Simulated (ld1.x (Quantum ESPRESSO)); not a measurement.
## Scattering properties, PAW potential for iridium (Ir)

iridium, PAW, made with ld1.x (Quantum ESPRESSO) 7.5 (PBE, scalar-relativistic). Core [Kr] 4d10 4f14 5s2, reference 5p6 5d7 6s1.5 6p0.5. Waves: 6s (bound): rcut 2.15, rcutus 2.45 bohr; 6s channel at 3.2 Ry: rcut 2.15, rcutus 2.45 bohr; 5p (bound): rcut 1.70, rcutus 2.20 bohr; 6p (bound): rcut 1.70, rcutus 2.20 bohr; 5d (bound): rcut 1.15, rcutus 1.55 bohr; 5d channel at 3.6 Ry: rcut 1.15, rcutus 1.55 bohr. Local part: all-electron potential smoothed inside 1.75 bohr (lloc = -1). Core correction: a·sin(br)/r model core, default radius (ld1.x builds one for every PAW set, though the input has nlcc=.false.). Augmentation charge: BESSEL, radius 1.15 bohr.

The phase is arctan(r·u′/u) with u = r·R(r), unwrapped; energies in Ry, scanned from -6 to 5 Ry. A pole is an energy at which the radial function vanishes at the test radius. The pseudo phase is shifted by a multiple of π to meet the all-electron one at the reference energy, and phase errors are pseudo minus all-electron; the curves can meet again beyond the range given. Levels narrower than the energy grid can be missing from the lists of poles.

```json
{"channel": "s", "radius (bohr)": "2.65", "reference energy (Ry)": "-0.52", "poles, all-electron": "1.51", "poles, pseudo": "1.50", "unbroken range about the reference energy with phases within 0.05 rad": "the whole range", "phase error 1 Ry above the reference energy (rad)": "-0.000"}
{"channel": "p", "radius (bohr)": "2.65", "reference energy (Ry)": "-0.13", "poles, all-electron": "-4.05, 3.18", "poles, pseudo": "-4.05, -2.48, 2.65", "unbroken range about the reference energy with phases within 0.05 rad": "-2.1 to 0.7", "phase error 1 Ry above the reference energy (rad)": "-0.051"}
{"channel": "d", "radius (bohr)": "2.65", "reference energy (Ry)": "-0.59", "poles, all-electron": "-0.21", "poles, pseudo": "-0.21", "unbroken range about the reference energy with phases within 0.05 rad": "the whole range", "phase error 1 Ry above the reference energy (rad)": "+0.000"}
```

Note: ghost state, extra bound levels that the all-electron valence spectrum of the same l lacks: s at -85.6 eV (p not tested). A true bound ghost makes a file unfit for plane-wave use. Its overlap operator is not positive definite in a basis up to 400 Ry (lowest eigenvalue p -0.66), so the file is unfit for use: the generalised eigenproblem breaks down once the basis is large enough, and its test numbers describe a broken file.

Phases in the p channel:

| E (Ry) | all-electron | pseudo |
| --- | --- | --- |
| -6.00 | 1.403 | 4.547 |
| -5.74 | 1.397 | 4.542 |
| -5.48 | 1.391 | 4.536 |
| -5.22 | 1.384 | 4.529 |
| -4.96 | 1.375 | 4.521 |
| -4.70 | 1.361 | 4.508 |
| -4.44 | 1.332 | 4.481 |
| -4.18 | 1.069 | 4.230 |
| -3.92 | -1.700 | 1.447 |
| -3.66 | -1.748 | 1.403 |
| -3.40 | -1.769 | 1.386 |
| -3.14 | -1.785 | 1.377 |
| -2.88 | -1.800 | 1.378 |
| -2.62 | -1.815 | 1.428 |
| -2.36 | -1.832 | -1.981 |
| -2.10 | -1.852 | -1.897 |
| -1.84 | -1.875 | -1.902 |
| -1.58 | -1.904 | -1.923 |
| -1.32 | -1.940 | -1.954 |
| -1.06 | -1.988 | -1.998 |
| -0.80 | -2.053 | -2.060 |
| -0.54 | -2.148 | -2.152 |
| -0.28 | -2.297 | -2.298 |
| -0.02 | -2.549 | -2.550 |
| 0.24 | -2.976 | -2.990 |
| 0.50 | -3.529 | -3.569 |
| 0.76 | -3.962 | -4.013 |
| 1.02 | -4.219 | -4.269 |
| 1.28 | -4.372 | -4.418 |
| 1.54 | -4.469 | -4.514 |
| 1.80 | -4.537 | -4.581 |
| 2.06 | -4.586 | -4.631 |
| 2.32 | -4.625 | -4.671 |
| 2.58 | -4.656 | -4.704 |
| 2.84 | -4.683 | -4.733 |
| 3.10 | -4.706 | -4.760 |
| 3.36 | -4.726 | -4.786 |
| 3.62 | -4.745 | -4.811 |
| 3.88 | -4.764 | -4.838 |
| 4.14 | -4.782 | -4.866 |
| 4.40 | -4.800 | -4.899 |
| 4.66 | -4.820 | -4.937 |
| 4.92 | -4.840 | -4.984 |

Timing: the calculation behind this needed 2.1 s of wall time on one thread (processor not recorded).
